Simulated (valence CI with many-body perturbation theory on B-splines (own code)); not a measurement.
Lv¹¹⁺: one-electron terms

Calculated by valence CI with perturbative core correlation (CI+MBPT): five valence electrons over a frozen Dirac-Fock core [Rn] 5f14, a basis of 7 s, 7 p, 8 d, 6 f, 4 g, 1 h functions for each j, with the one-electron correlation potential Σ1 (screened to all orders), the two-electron term Σ2, the three-electron term Σ3, Breit, model QED; selected single and double excitations, second order for the rest, scaled by the run's own slope (own B-spline code, finite nucleus).

No measured levels were compared; by estimate terms of the open shell hold to 2 to 4 % of their energy, and close levels can change places. Among the levels kept, up to 1200 cm⁻¹ of a level comes from second order outside the variational space, and about a tenth of that is noise between levels of different J, which matters for small intervals. Excitations out of the core, of the other parity, are not computed and may begin above about 45.6 eV (a cautious bound); beyond it only levels of the ground parity were kept, without lifetimes. The start configuration was taken from a lighter ion of the sequence.

These are the spectroscopic orbitals of the CI (the correlating ones are not listed), shaped by the core and the other valence electrons. h is the expectation value of the core's Dirac-Fock operator, without the valence repulsion; Σ1 is computed up to l = 3 at one energy for each symmetry, that of its lowest orbital but kept below the first core excitation, so for empty shells it is not the orbital's own correlation shift; Breit and QED include the response of the core.

```
Orbital  h (hartree)  Σ1 (cm⁻¹)  Breit (cm⁻¹)  QED (cm⁻¹)  ⟨r⟩ (bohr)
  7s1/2      -8.2363     -15096          1424        1216       1.611
  8s1/2      -5.0798      -4677           616         511       2.677
  9s1/2      -3.4787      -2268           335         281       3.958
  7p1/2       -7.497     -13916          2032         204       1.737
  8p1/2      -4.7198      -4790           953        96.9       2.837
  9p1/2      -3.2689      -2379           514        54.7       4.174
  7p3/2      -6.5694      -7861           542         186       2.015
  8p3/2      -4.2605      -3238           286        98.3       3.163
  9p3/2      -3.0029      -1722           216        57.9       4.562
  6d3/2      -9.5773     -17721          1127        -321       1.210
  7d3/2      -5.5442      -5099           439       -76.1       2.288
  8d3/2      -3.7106      -2380           235       -37.2       3.555
  6d5/2       -9.273     -14596           444        -183       1.261
  7d5/2      -5.4083      -4822           212       -36.6       2.353
  8d5/2      -3.6371      -2328           125       -17.3       3.634
  6f5/2       -6.612     -16228         -76.0        -161       1.668
  7f5/2      -4.2298      -5400         -16.1       -70.8       2.913
  6f7/2      -6.5582     -14267          -250        -128       1.688
  7f7/2      -4.1995      -4843         -98.1       -54.9       2.939
  5g7/2      -6.3242                    -1098        -244       1.291
  5g9/2      -6.3102                    -1227        -224       1.303
```

Among the shells of the start configuration 6d5, Σ1 is largest in size for 6d3/2, where it is 0.84 % of h.

Lowest root of each symmetry, sizes in configuration state functions:

```csv
J,Parity,Roots,Reference,Variational,Second order,Change by selected CI (cm⁻¹),Change by second order (cm⁻¹)
1/2,even,16,94,31965,2407043,-12272,-133
3/2,even,24,164,31994,3754572,-11546,-375
5/2,even,29,199,31987,5115840,-11146,-440
7/2,even,24,189,31992,6251280,-11001,-598
9/2,even,17,159,32000,5101508,-11364,-648
11/2,even,9,110,31994,5115395,-11350,-342
13/2,even,4,69,31998,3703898,-11409,-196
1/2,odd,13,74,31992,2404408,-11391,-70
3/2,odd,21,127,31989,4930722,-10668,-306
5/2,odd,22,149,31964,6393886,-11470,-490
7/2,odd,20,141,31998,7633245,-11561,-549
9/2,odd,14,109,31587,6953051,-12234,-608
11/2,odd,7,73,31934,4889428,-12586,-404
13/2,odd,3,40,31985,3522400,-13738,-215
15/2,odd,1,18,30065,2317788,-12216,-124
```

Cost: the calculation behind this took 19 min of wall time on one thread of Intel Xeon at 2.3 GHz. The host was shared, so the time is rough.
